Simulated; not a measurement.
Reaction (hydrogenolysis of the Si–O bond): `CO[Si](C)(O)Cl` + H₂ → `C[SiH](O)Cl` + CH₃OH

Program: an electronic-structure code. Geometries: PBE0-D4/def2-TZVP. ΔE: electronic, gas phase. CCSD(T)/CBS is the MP2 limit (def2-TZVPP, def2-QZVPP) plus CCSD(T) − MP2 in def2-TZVPP, frozen cores. This one scheme is used for every species. DFT in def2-TZVPP. Each species was taken in one conformer, which may not be the lowest.

```
        level  ΔE (eV)
         PBE0     0.91
MP2/CBS(def2)     1.13
```

**Question.** What does CCSD(T)/CBS give? (Estimate.)

**Answer.** The program gave: +1.06 eV. The listed levels differ from it by -0.15, 0.07 eV.

Largest T1 diagnostic among the species: 0.010.

In def2-TZVPP, CCSD(T) changes the Hartree–Fock value by +0.13 eV (the triples alone add +0.04 eV) and MP2 changes it by +0.20 eV. The D4 term adds +0.15 eV with B3LYP and +0.09 eV with PBE0; it sums over pairs of atoms, weighted by their polarisabilities, and B3LYP, whose exchange is more repulsive, gets the larger term.

B3LYP here is the variant with VWN-RPA as its local correlation; programs differ in this.

CCSD(T)/CBS has its own doubt, a few kJ/mol and more with outer-core shells, so smaller differences from it don't rank the levels.

Wall times of runs on species here (2 to 13 atoms): PBE0-D4/def2-TZVPP single point (4 runs), 0.05 to 4.2 s each on 2 threads, plus one NVIDIA H100 GPU for one of the runs; CCSD(T)/def2-QZVPP single point (2 runs), 0.15 to 87 s each on 2 threads. The processor was AMD EPYC 7R13 (where recorded). Some hosts and some GPUs were shared with other jobs. The program was a development build.
